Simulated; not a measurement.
All-electron atom: Lr3+ in [Rn] 5f14. All-electron calculation, scalar-relativistic Kohn-Sham, BLYP, spin-polarised, spherical densities, point nucleus. Program: a radial shooting solver on a logarithmic mesh with Libxc functionals.

Unscreened Slater integrals over Kohn-Sham orbitals (cm^-1). They are taken over the spin-up orbitals.

integral,value
"F0(5f,5f)",203440
"F2(5f,5f)",100750
"F4(5f,5f)",65857
"F6(5f,5f)",48407
"F0(5f,6p)",152940
"F2(5f,6p)",64524
"G2(5f,6p)",39206
"G4(5f,6p)",29277
"F0(5f,6s)",181060
"G3(5f,6s)",54022
"F0(6p,6p)",132800
"F2(6p,6p)",72627
"F0(6p,6s)",146780
"G1(6p,6s)",87736
"F0(6s,6s)",168880

Timing: the calculation behind this took 0.51 s of wall time on one thread (processor not recorded).
